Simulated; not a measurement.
Initial-state core-level shifts of neutral fermium when its valence configuration changes from [Rn] 5f12 7s2. All-electron calculation, Dirac Kohn-Sham, PBE, spin-unpolarised, spherical densities, finite nucleus; open shells are shared between the two j in proportion to 2j + 1; Fermi nuclear charge, rms radius 5.89 fm (estimated from 0.836 A^(1/3) + 0.57 fm). Program: a radial shooting solver on a logarithmic mesh with Libxc functionals. Shifts are changes of the shell-averaged eigenvalues in eV (positive: less bound); the change of the density at the nucleus, which sets a Mossbauer isomer shift, is in e/bohr^3, on a base of 1.218e+07.

| valence | 4d | 5s | 5p | 5d | density at nucleus |
|---|---|---|---|---|---|
| 5f12 6d1 7s1 | -0.146 | -0.139 | -0.134 | -0.121 | -250 |
| 5f12 7s1 7p1 | -1.807 | -1.810 | -1.814 | -1.821 | -220 |
| 5f11 7s2 7p1 | -8.528 | -8.481 | -8.392 | -8.207 | +369 |
| 5f14 | +5.082 | +5.089 | +5.017 | +4.858 | -681 |
| 5f12 7p2 | -3.402 | -3.409 | -3.417 | -3.431 | -489 |
| 5f11 6d1 7s1 7p1 | -7.613 | -7.559 | -7.462 | -7.256 | +10 |
| 5f12.5 7s1.5 | +2.871 | +2.869 | +2.839 | +2.773 | -239 |
| 5f11 6d2 7p1 | -6.919 | -6.858 | -6.754 | -6.530 | -315 |

Timing: 9 timed runs behind this took 0.22 to 2.1 s of wall time each (median 0.25 s), on one thread (processor not recorded).
